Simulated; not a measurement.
CH$_{3}$FZn (`F[CH2][ZnH]`). Total charge 0; spin multiplicity 1.

Cartesian coordinates in Å:
```
F -1.613 0.542 0.198
C -0.318 0.177 0.597
Zn 0.720 -0.355 -0.993
H -0.417 -0.632 1.329
H 0.117 1.035 1.120
H 1.511 -0.766 -2.251
```

Task: What are the harmonic wavenumbers in cm⁻¹ at PBE0-D4/def2-TZVP (finite differences of forces, unscaled)? (An estimate is asked.)

Result: Computed: 183, 415, 459, 569, 682, 1018, 1245, 1267, 1462, 1904, 3033, 3085.

Task: Is this a minimum?

Result: Yes, all 12 modes are real.

Task: Give the ideal-gas thermochemistry at 298.15 K and 1 bar (rigid rotor, harmonic oscillator; point group Cs, symmetry number 1).

Result: Zero-point energy 91.6 kJ/mol; H(298) − E = 105.5 kJ/mol; entropy 287.7 J/(mol·K), of which translation 166.2, rotation 100.6, vibration 20.8; G(298) − E = 19.7 kJ/mol.

Task: Rotational constants (cm⁻¹)?

Result: 1.219, 0.1236, 0.1146.

Wall times of runs on this molecule (6 atoms): PBE0-D4/def2-TZVP relaxation, 21 s; PBE0-D4/def2-TZVP vibrational analysis, 54 s. They ran on 2 threads of Intel Xeon Platinum 8175M. The hosts were shared, so the times are rough. The program was a development build.
